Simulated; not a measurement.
Results of a calculation; reference values are marked as such.
The chlorine ion Cl2+, 15 electrons, occupied as [Ne] 3s2 3p(1/2: 1, 3/2: 2).

Level of theory: Dirac Kohn-Sham, BLYP, spin-unpolarised, spherical densities, finite nucleus; Fermi nuclear charge, rms radius 3.3654 fm (a radial shooting solver on a logarithmic mesh with Libxc functionals).

Energy parts (eV):
part                      energy
total                 -12522.576
kinetic                12589.886
electron-nucleus      -29476.746
Hartree                 5112.606
exchange-correlation    -748.322

Orbitals (lengths in bohr, moments of r in powers of bohr; r(max) is where P^2 peaks):
\begin{tabular}{lrrrrr}
orbital & occ. & eigenvalue (eV) & <1/r> & <r^4> & r(max) \\ \hline
1s1/2 & 2 & -2781.250 & 16.68 & 0.0003200 & 0.05946 \\
2s1/2 & 2 & -280.4222 & 3.314 & 0.09901 & 0.3616 \\
2p1/2 & 2 & -220.7924 & 3.228 & 0.08914 & 0.2998 \\
2p3/2 & 4 & -219.0867 & 3.203 & 0.09094 & 0.3017 \\
3s1/2 & 2 & -44.7391 & 0.9632 & 9.173 & 1.244 \\
3p1/2 & 1 & -31.6467 & 0.8499 & 15.31 & 1.340 \\
3p3/2 & 2 & -31.4815 & 0.8457 & 15.54 & 1.345 \\
\end{tabular}

The highest occupied level is 3p3/2 at -31.482 eV. The density falls to 0.001 e/bohr^3 at r = 3.31 bohr. The electron density at the nucleus is 3599 e/bohr^3. Summed over all electrons, <r^2> = 15.54 bohr^2, which gives a Langevin (diamagnetic) susceptibility term of -12.3 x 10^-6 cm^3/mol.

Timing: the run behind this needed 0.1 s (wall time) on one thread (processor not recorded).
